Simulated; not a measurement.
Results of a calculation; reference values are marked as such.
Species: Ra XXX. Configuration: [Kr] 4d10 4f12 6d1 (not the ground configuration).

Level of theory: Dirac Kohn-Sham, BLYP, spin-unpolarised, spherical densities, finite nucleus; open shells are shared between the two j in proportion to 2j + 1; Fermi nuclear charge, rms radius 5.7211 fm (a radial shooting solver on a logarithmic mesh with Libxc functionals).

Energy parts (eV):
total: -670305.23
kinetic: 803564.53
electron-nucleus: -1661914.84
Hartree: 199162.07
exchange-correlation: -11116.99

Orbitals (lengths in bohr, moments of r in powers of bohr):
| orbital | occ. | eigenvalue (eV) | <r^2> | <r^4> |
|---|---|---|---|---|
| 1s1/2 | 2 | -104808.9 | 0.0002964 | 2.477e-07 |
| 2s1/2 | 2 | -19963.47 | 0.004396 | 0.00003431 |
| 2p1/2 | 2 | -19272.56 | 0.003053 | 0.00001983 |
| 2p3/2 | 4 | -16194.09 | 0.004222 | 0.00003500 |
| 3s1/2 | 2 | -5595.964 | 0.02834 | 0.001217 |
| 3p1/2 | 2 | -5279.460 | 0.02554 | 0.001038 |
| 3p3/2 | 4 | -4576.047 | 0.03168 | 0.001569 |
| 3d3/2 | 4 | -4062.174 | 0.02389 | 0.001003 |
| 3d5/2 | 6 | -3915.937 | 0.02553 | 0.001131 |
| 4s1/2 | 2 | -1986.126 | 0.1295 | 0.02386 |
| 4p1/2 | 2 | -1844.347 | 0.1291 | 0.02424 |
| 4p3/2 | 4 | -1657.590 | 0.1549 | 0.03460 |
| 4d3/2 | 4 | -1427.866 | 0.1531 | 0.03550 |
| 4d5/2 | 6 | -1392.096 | 0.1610 | 0.03907 |
| 4f5/2 | 5.14286 | -1093.107 | 0.1486 | 0.03725 |
| 4f7/2 | 6.85714 | -1083.619 | 0.1520 | 0.03884 |
| 6d3/2 | 0.4 | -468.3472 | 1.628 | 3.536 |
| 6d5/2 | 0.6 | -462.7083 | 1.669 | 3.716 |

The highest occupied level is 6d5/2 at -462.71 eV. Summed over all electrons, <r^2> = 6.690 bohr^2, which gives a Langevin (diamagnetic) susceptibility term of -5.3 x 10^-6 cm^3/mol.

Timing: the calculation behind this took 0.15 s of wall time on one thread (processor not recorded).
